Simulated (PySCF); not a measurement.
Isomers of C5H5NO.

All values: PBE0/def2-SVPD (PySCF) at GFN2-xTB geometries, gas phase, one conformer each. Core orbitals are frozen in the response; Δα² is half the sum of the squared differences of the principal polarisabilities.

**Question.** Rank by HOMO–LUMO gap, lowest first.
A. `C([C@H]1C=CCO1)#N`
B. `[CH:1]#[C:2]/[CH:3]=[CH:4]\[NH:5][CH:6]=[O:7]` with C3–C4–N5–C6 180°, C4–N5–C6–O7 0°
C. `[CH2:1]=[CH:2][O:3]/[CH:4]=[CH:5]\[C:6]#[N:7]` with C1–C2–O3–C4 -179°, C2–O3–C4–C5 0°
D. `[H]/[N:1]=[CH:2]\[C:3]1=[CH:4][CH2:5][C:6]1=[O:7]` with N1–C2–C3–C4 180°
E. `[CH3:1][O:2][C@H:3]1[CH:4]=[C:5]1[C:6]#[N:7]` with C1–O2–C3–C4 -145°

**Answer.** D (5.19 eV), B (5.44 eV), C (5.71 eV), E (5.85 eV), A (7.28 eV).

**Question.** Rank by dipole moment, lowest first.
A. `N#C[C@H]1C=CCO1`
B. `[O:1]=[CH:2][n:3]1[cH:4][cH:5][cH:6][cH:7]1` with O1–C2–N3–C4 180°
C. `[CH:1]#[C:2]/[CH:3]=[CH:4]\[NH:5][CH:6]=[O:7]` with C3–C4–N5–C6 180°, C4–N5–C6–O7 0°
D. `[CH2:1]=[CH:2][O:3]/[CH:4]=[CH:5]\[C:6]#[N:7]` with C1–C2–O3–C4 -179°, C2–O3–C4–C5 0°
E. `[CH2:1]=[CH:2][O:3]/[CH:4]=[CH:5]/[C:6]#[N:7]` with C1–C2–O3–C4 180°, C2–O3–C4–C5 180°
F. `[CH3:1][O:2][C@H:3]1[CH:4]=[C:5]1[C:6]#[N:7]` with C1–O2–C3–C4 -145°

**Answer.** B (2.62 D), C (2.95 D), F (3.10 D), D (3.47 D), A (4.43 D), E (4.87 D).

**Question.** Rank by mean static polarisability, highest first.
A. `C1=CCO[C@H]1C#N`
B. `[CH3:1][O:2][C@H:3]1[CH:4]=[C:5]1[C:6]#[N:7]` with C1–O2–C3–C4 -145°
C. `[CH2:1]=[CH:2][O:3]/[CH:4]=[CH:5]\[C:6]#[N:7]` with C1–C2–O3–C4 -179°, C2–O3–C4–C5 0°
D. `[CH:1]#[C:2]/[CH:3]=[CH:4]\[NH:5][CH:6]=[O:7]` with C3–C4–N5–C6 180°, C4–N5–C6–O7 0°

**Answer.** D (11.46 Å³), C (10.76 Å³), B (9.94 Å³), A (9.16 Å³).

All values together:

| SMILES | μ (D) | HOMO (eV) | LUMO (eV) | α (Å³) | Δα (Å³) |
| --- | --- | --- | --- | --- | --- |
| N#C[C@H]1C=CCO1 | 4.43 | -7.87 | -0.59 | 9.16 | 3.70 |
| C=CO/C=C\C#N | 3.47 | -7.20 | -1.49 | 10.76 | 7.12 |
| C=CO/C=C/C#N | 4.87 | -7.18 | -1.35 | 11.54 | 12.37 |
| C#C/C=C\NC=O | 2.95 | -6.80 | -1.36 | 11.46 | 10.18 |
| O=Cn1cccc1 | 2.62 | -6.92 | -1.32 | 9.97 | 6.52 |
| [H]/N=C\C1=CCC1=O | 4.45 | -7.46 | -2.27 | 10.09 | 6.39 |
| CO[C@H]1C=C1C#N | 3.10 | -7.92 | -2.07 | 9.94 | 5.08 |

Conformers: `[CH2:1]=[CH:2][O:3]/[CH:4]=[CH:5]\[C:6]#[N:7]` with C1–C2–O3–C4 -179°, C2–O3–C4–C5 0°; `[CH2:1]=[CH:2][O:3]/[CH:4]=[CH:5]/[C:6]#[N:7]` with C1–C2–O3–C4 180°, C2–O3–C4–C5 180°; `[CH:1]#[C:2]/[CH:3]=[CH:4]\[NH:5][CH:6]=[O:7]` with C3–C4–N5–C6 180°, C4–N5–C6–O7 0°; `[O:1]=[CH:2][n:3]1[cH:4][cH:5][cH:6][cH:7]1` with O1–C2–N3–C4 180°; `[H]/[N:1]=[CH:2]\[C:3]1=[CH:4][CH2:5][C:6]1=[O:7]` with N1–C2–C3–C4 180°; `[CH3:1][O:2][C@H:3]1[CH:4]=[C:5]1[C:6]#[N:7]` with C1–O2–C3–C4 -145°.

Cost: 7 timed runs behind this (TDDFT PBE0/def2-SVPD; inputs of 12 atoms) took 15 to 65 s of wall time each (median 22 s), on one thread of various Arm Neoverse and Intel Xeon processors (where recorded). Some hosts were shared with other jobs, which can slow a run.
